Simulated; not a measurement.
The numbers below are computed, except where a source is named.
Task: The fermium ion Fm90+, [Ne]. Code: a radial shooting solver on a logarithmic mesh with Libxc functionals. Model: non-relativistic Kohn-Sham, LDA (Slater exchange, Perdew-Wang correlation), spin-polarised, spherical densities, point nucleus. Every spin shell is full or empty, so the densities are truly spherical. Functionals are evaluated on that one density, not self-consistently. Rank these exchange functionals by their error against the exact value of the orbitals, and give that value: LDA, B88, PBEsol, RPBE, PW86, OPTX, WC, AM05, EV93, APBE.

Result: Exact: -169.556 hartree. From best to worst, with 100 (|E| - |E exact|)/|E exact| (equal figures are ties): APBE -0.03, OPTX +0.03, PW86 -0.26, B88 -0.40, RPBE -0.48, EV93 +0.56, WC -1.97, PBEsol -3.78, AM05 -6.96, LDA -8.05.

The run behind this took 0.09 s of wall time on one thread (processor not recorded).
